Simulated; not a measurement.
PBE against B3LYP (VWN5) for HfF2(OH)2, multiplicity 1. Each level is taken at its own relaxed geometries (where no basis is named, def2-TZVP with def2 ECPs; DFT functionals carry a dispersion term only where D3 is named).

The structure compared is the lowest at B3LYP (VWN5) among those that both levels reach and that pass the checks made (modes over 15 cm⁻¹, clear bonding, no singlet with degenerate open orbitals and, where defined, T1 under 0.022 for singlets or 0.03 for open shells and <S²> within 0.1 of the pure value). Its geometry at B3LYP (VWN5):

```xyz
7

Hf     0.3379     0.0000     0.3235
F      0.0758     0.0000     2.2329
F      2.2335     0.0000    -0.0244
O     -0.4359     1.5976    -0.4164
H     -0.8877     2.3171    -0.8496
O     -0.4359    -1.5976    -0.4164
H     -0.8877    -2.3171    -0.8496
```
Charge 0, spin multiplicity 1.

```tsv
quantity	PBE	B3LYP (VWN5)	PBE − B3LYP (VWN5)
mean F–Hf bond (Å)	1.930	1.927	+0.003
mean O–H bond (Å)	0.961	0.954	+0.007
mean O–Hf bond (Å)	1.925	1.923	+0.001
highest mode (cm⁻¹)	3880	3968	-88
harmonic zero-point energy (kcal/mol)	16.81	17.55	-0.75
```

The ab initio and DFT runs are restricted. Only some starts were tried; other isomers or loose complexes may lie lower. Modes are matched by rank, not by symmetry. 

B3LYP (VWN5) is itself an approximate functional, so these are differences between two approximations. Differences are taken before rounding.
Like structures have the same bonds, angles within 12° and torsions within 30°; open shells and d-metal species must also agree within 0.045 Å and 12 % in the top mode, and such a diatomic may not be both longer by over 0.015 Å and stiffer by over 3 % at one level, to screen out the grossest mismatches of electronic state.
Spin–orbit coupling is left out, which matters for heavy atoms.
Bonds are judged by distance (1.2 times the sum of covalent radii, 1.32 for bridging hydrogen, 1.5 where pieces are held stiffly; atoms across a flat four-ring of two O, N, S or halogen bridges, and doubly bridged s-block atoms, are not joined).
